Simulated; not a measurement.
Isolated molecules relaxed with PBE0-D4/def2-TZVP; ΔE leaves out vibrations. CCSD(T)/CBS adds triple-zeta CCSD(T) − MP2 to the extrapolated MP2 energy (def2 sets, frozen cores). Functionals use def2-TZVPP. B3LYP here is the variant with VWN-RPA as its local correlation; programs differ in this. def2 core potentials past Kr. For Br, In outer-core shells are correlated without core-valence functions, which leaves a few kJ/mol of doubt a bond. Scalar relativity is left out up to krypton. Each species was taken in one conformer, which may not be the lowest.

Reaction (redistribution): `C[S][Zn][NH2]` + `[OH][In]([Br])[Br]` → `C[S][Zn][Br]` + `[NH2][In]([OH])[Br]`

| level | ΔE (kJ/mol) |
| --- | --- |
| LDA (SPW92) | -10.3 |
| PBE-D4 | -12.4 |
| B3LYP-D4 | -15.4 |
| PBE | -12.7 |
| r2SCANh | -16.0 |
| LC-ωPBE | -16.7 |
| HF/def2-SVP | -32.7 |
| CCSD/def2-SVP | -26.2 |

Task: What does CCSD(T)/CBS give? (An estimate is asked.)

Result: the program gave: -22.1 kJ/mol. The listed levels differ from it by 11.8, 9.7, 6.7, 9.4, 6.1, 5.4, -10.6, -4.1 kJ/mol.

Largest T1 diagnostic among the species: 0.014.

Leaving LDA and LC-ωPBE aside and taking each functional with its dispersion term where it has one, the values, not all of them listed here, spread over 8.3 kJ/mol, from BHLYP-D4 to BLYP-D4. From BLYP to BHLYP (50 % exact exchange), in def2-TZVPP and without D4, ΔE moves by −8.8 kJ/mol. In def2-TZVPP, CCSD(T) changes the Hartree–Fock value by +13.1 kJ/mol (the triples alone add +1.7 kJ/mol) and MP2 changes it by +16.5 kJ/mol.

CCSD(T)/CBS has its own doubt, a few kJ/mol and more with outer-core shells, so smaller differences from it don't rank the levels.

Wall times of runs on species here (5 to 9 atoms): BLYP-D4/def2-TZVPP single point (4 runs), 1.1 to 2.4 s each on 2 to 4 threads; PBE0-D4/def2-TZVP vibrational analysis (4 runs), 65 s to 2 min each on 2 to 4 threads, plus one NVIDIA H100 GPU for one of the runs. They ran on various AMD EPYC, Arm Neoverse and Intel Xeon processors. The hosts and some GPUs were shared with other jobs. The program was a development build.
